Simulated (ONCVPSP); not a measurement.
**Building the ONCV potential for thorium (Th) (PBE, scalar-relativistic).**

```json
{
  "Element": "thorium",
  "Generator": "ONCVPSP 4.0.1",
  "Type": "optimised norm-conserving Vanderbilt (ONCV)",
  "Functional": "PBE",
  "Relativity": "scalar-relativistic",
  "Frozen core": "[Xe] 4f14 5d10",
  "Valence charge": "12",
  "Reference configuration": "6s2 6p6 6d2.5 7s1.5",
  "Partial waves": "6s+7s: rc 2.75 bohr, ncon 4, nbas 7, qcut 3.7 1/bohr, 3 projectors, debl 3.4 Ha; 6p: rc 3.05 bohr, ncon 4, nbas 7, qcut 5.4 1/bohr, 1 projector; 6d: rc 2.95 bohr, ncon 3, nbas 8, qcut 3.7 1/bohr, 2 projectors, debl 1.5 Ha; f scattering state at 0.09 Ha: rc 2.30 bohr, ncon 4, nbas 7, qcut 5 1/bohr, 3 projectors, debl 1 Ha",
  "Local potential": "polynomial inside 1.70 bohr (lpopt 5, dvloc0 3 Ha)",
  "Core correction": "Teter function, fcfact 3.75, rcfact 1.05"
}
```

In the f channel the program set the typed energies aside and used -0.121, 0.879, 1.879 Ha.

Calculated quality:

- Cutoffs needed: 5.4 Ha and 10 Ha (the cutoffs (Ha) at which the residual kinetic energy of the hardest occupied pseudo-wave falls to 1 and 0.1 mHa per electron) The cutoffs count occupied waves only; projector 3 of the f channel, the hardest unoccupied one, needs 58 Ha at the loose tolerance.
- Ghost test: no bound ghost flagged; GHOST(+) flagged for f at 67.3 eV, s at 143.4 eV
- Largest excitation error: +165 meV (all-electron minus pseudo) for 6s2 6p6 6d1 7s2 7p1, out of 4 test configurations
- rms error of d²Exc/dni dnj: 4.57 mHa without and 1.49 mHa with the model core

Generation and tests took about 8.3 s on one core of a shared server CPU.
